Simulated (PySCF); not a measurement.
Compound: C8H11 (doublet state).
Geometry (GFN2-xTB, Å), atoms numbered from 1 in this order:
```
atom  x, y, z in Å
C1    -2.831    0.146   -0.028
C2    -1.702   -0.673   -0.541
C3    -0.369   -0.339   -0.386
C4     0.628   -1.145   -0.888
C5     2.083   -0.868   -0.770
C6     2.384    0.400   -0.040
C7     1.450    1.193    0.452
C8    -0.018    0.932    0.345
H9    -3.786   -0.313   -0.266
H10   -2.767    0.268    1.056
H11   -2.814    1.151   -0.459
H12   -1.943   -1.584   -1.068
H13    0.353   -2.051   -1.410
H14    2.534   -0.828   -1.772
H15    2.579   -1.708   -0.262
H16    3.432    0.645    0.069
H17    1.720    2.102    0.973
H18   -0.447    0.900    1.355
H19   -0.493    1.782   -0.159
```

The hyperfine couplings belong to this conformer and change with its torsions.

The species is `C[CH]C1=CCC=CC1` [radical].

Computed, not measured: UKS B3LYP, pcH-1 on C H, non-relativistic, mean-field spin-orbit, GIAO in PySCF. The structure is a single GFN2-xTB conformer in the gas phase; no vibrational or solvent corrections. Couplings are sensitive to structure, and on GFN2-xTB geometries they can be far from those on DFT ones. No stability test was run, so a lower SCF solution isn't excluded. ⟨S²⟩ is 0.776 where a pure state has 0.75.

(1) Match the computed a_iso(13C) values +58.3, +54.4, -48.3, -23.6, -21.0, +5.3, -1.7, +1.4 MHz with the sites C1; C2; C3; C4; C5; C6; C7; C8.

(2) The isotropic 1H couplings, averaged over equivalent nuclei, are +62.5, +52.4, -41.8, -37.7, -14.6, -1.6, +0.5 MHz. Assign them to H9/H10/H11; H12; H13; H14/H15; H16; H17; H18/H19.

Results:

(1) 
```csv
site,a_iso (MHz),ρ(0) (bohr⁻³),position,distance from C2 (Å),spin population,largest |T| (MHz)
C1,-23.6,-0.0210,1 bond from C2,1.49,-0.06,1.7
C2,+58.3,+0.0519,largest spin population,0.00,+0.67,106.2
C3,-48.3,-0.0429,1 bond from C4,1.38,-0.25,28.6
C4,+54.4,+0.0484,a main spin site,2.40,+0.62,98.7
C5,-21.0,-0.0187,1 bond from C4,3.80,-0.05,1.5
C6,+1.4,+0.0013,2 bonds from C4,4.25,+0.01,1.0
C7,-1.7,-0.0015,3 bonds from C4,3.80,0.00,1.0
C8,+5.3,+0.0047,2 bonds from C2,2.49,+0.02,1.0
```

(2) 
| site | a_iso (MHz) | ρ(0) (bohr⁻³) | position | distance from C2 (Å) | bound to | spin population there | largest \|T\| (MHz) |
| --- | --- | --- | --- | --- | --- | --- | --- |
| H9/H10/H11 | +52.4 | +0.0117 | 2 bonds from C2 | 2.14 | C1 | -0.06 | 6.1 |
| H12 | -41.8 | -0.0093 | 1 bond from C2 | 1.08 | C2 | +0.67 | 24.0 |
| H13 | -37.7 | -0.0084 | 1 bond from C4 | 2.62 | C4 | +0.62 | 22.1 |
| H14/H15 | +62.5 | +0.0140 | 2 bonds from C4 | 4.41 | C5 | -0.05 | 5.9 |
| H16 | -1.6 | -0.0004 | 3 bonds from C4 | 5.34 | C6 | +0.01 | 2.2 |
| H17 | +0.5 | +0.0001 | 4 bonds from C4 | 4.66 | C7 | 0.00 | 1.3 |
| H18/H19 | -14.6 | -0.0033 | 3 bonds from C2 | 2.76 | C8 | +0.02 | 3.1 |

ρ(0) is the spin density at the nucleus and T the dipolar tensor; entries for several nuclei are means. The Mulliken spin populations are largest on C2 (+0.67), C4 (+0.62) and C3 (-0.25). The positive populations add up to 1.43 and the negative ones to -0.43, together 2S = 1. The angles at C2 add up to 360.0°, so it is planar; its axial dipolar tensor and the negative coupling of its proton fit spin in a p orbital normal to that plane. Main spin sites, with 60 % or more of the largest population: C2, C4; positions count bonds from the nearest.

β density exceeds α density at some nuclei, such as C3 (-0.0429), C1 (-0.0210) and C5 (-0.0187), spin density in bohr⁻³. In a single determinant that takes different orbitals for the two spins, that is spin polarisation.

Nuclei that the bonding pattern makes equivalent are averaged, as if the motion that swaps them (rotation, inversion, ring flip) were fast. The three 1H nuclei of mean +52.4 MHz run from 2.1 to 77.8 MHz in the frozen geometry.

On one thread, x86-64 server, no GPU, shared host, this took 1.8 min of wall time.
